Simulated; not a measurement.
Hs2+, 106 electrons, occupied as [Rn] 5f14 6d5 7s1. Method: scalar-relativistic Kohn-Sham, r2SCAN, spin-unpolarised, spherical densities, finite nucleus; meta-GGA in the generalised Kohn-Sham scheme; Fermi nuclear charge, rms radius 5.97 fm (estimated from 0.836 A^(1/3) + 0.57 fm); hard spherical wall at 20 bohr; computed with a radial shooting solver on a logarithmic mesh with Libxc functionals.

Radial electron density D(r) = 4 pi r^2 rho(r):

r (bohr),D(r) (e/bohr)
0.0006386,33.50
0.0007494,40.04
0.0008794,47.61
0.001032,56.26
0.001211,66.05
0.001421,76.96
0.001654,88.27
0.001942,101.0
0.002278,114.2
0.002674,127.4
0.003138,140.0
0.003682,151.2
0.004321,159.9
0.005071,165.5
0.005951,167.1
0.006983,164.7
0.008195,158.8
0.009617,151.0
0.01129,144.1
0.01324,141.4
0.01554,146.0
0.01824,159.5
0.02123,179.1
0.02492,202.0
0.02924,219.2
0.03431,223.3
0.04027,212.0
0.04725,192.2
0.05545,177.8
0.06507,181.0
0.07636,200.9
0.08961,219.8
0.1052,216.4
0.1234,187.8
0.1448,156.4
0.1699,148.6
0.1994,163.3
0.234,170.1
0.2725,148.0
0.3197,105.6
0.3752,73.75
0.4403,65.73
0.5167,68.06
0.6064,63.65
0.7116,50.87
0.835,37.22
0.9799,27.02
1.15,19.75
1.349,13.95
1.584,9.281
1.858,5.868
2.181,3.567
2.559,2.043
3.003,1.043
3.496,0.4656
4.103,0.1577
4.815,0.03990
5.65,0.007179
6.631,0.0008718

D(r) has 5 maxima, at r = 0.00586, 0.0330, 0.0955, 0.227, 0.525 bohr, and minima at 0.0131, 0.0586, 0.163, 0.437 bohr, inside which lie 1.79, 10.58, 30.25, 62.87 electrons.

Time and hardware: the run behind this took 0.18 s on one thread (processor not recorded).
